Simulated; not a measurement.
Reactions of CH4BNSi (`B[SiH2]C#N`).

Program: an electronic-structure code. Geometries: PBE0-D4/def2-TZVP. ΔE: electronic, gas phase. CCSD(T)/CBS adds triple-zeta CCSD(T) − MP2 to the extrapolated MP2 energy (def2 sets, frozen cores). This one scheme is used for every species. def2 core potentials past Kr. For Ga, Sn outer-core shells are correlated without core-valence functions, which leaves a few kJ/mol of doubt a bond. Scalar relativity is left out up to krypton. Each species was taken in one conformer, which may not be the lowest. Close contacts that the SMILES don't draw, and that count in the energies: Ga···O 2.24 Å in `O[SiH2][CH2][GaH2]`.

(1) Order these by ΔE at CCSD(T)/CBS, lowest first. (Best estimate.)
A. `B[SiH2]C#N` + `O[SiH2][CH2][GaH2]` → `N#C[SiH2][GaH2]` + `BC[SiH2]O`
B. `B[SiH2]C#N` + HCl → `N#C[SiH2]Cl` + BH₃
C. `B[SiH2]C#N` + `COB(O)S` → `CO[SiH2]C#N` + `BB(O)S`
D. `B[SiH2]C#N` + `C[CH2][Zn][CH3]` → `B[CH2][Zn][CH3]` + `C[SiH2]C#N`
E. `B[SiH2]C#N` + `[CH3][Ga]([CH3])[F]` → `B[CH2][Ga]([CH3])[F]` + `N#C[SiH3]`
F. `B[SiH2]C#N` + `OBF` → `B[SiH2]OBF` + `C#N`
G. `B[SiH2]C#N` + `C[O][SnH]([Cl])[Cl]` → `[BH2][SnH]([Cl])[O]C` + `N#C[SiH2]Cl`

Largest T1 diagnostic: 0.014, for `C#N`.

## Answers

(1) D (-143.1 kJ/mol), B (-100.5 kJ/mol), E (-55.5 kJ/mol), F (-40.7 kJ/mol), A (-25.1 kJ/mol), G (-7.6 kJ/mol), C (+36.2 kJ/mol).

Wall-clock times of runs on species here: PBE0-D4/def2-TZVP vibrational analysis (17 runs), 1.5 s to 3.2 min each. They ran on 2 to 4 threads of various AMD EPYC and Arm Neoverse processors (where recorded), plus one NVIDIA H100 GPU for 2 of the runs. Some shared hosts and GPUs; development build.
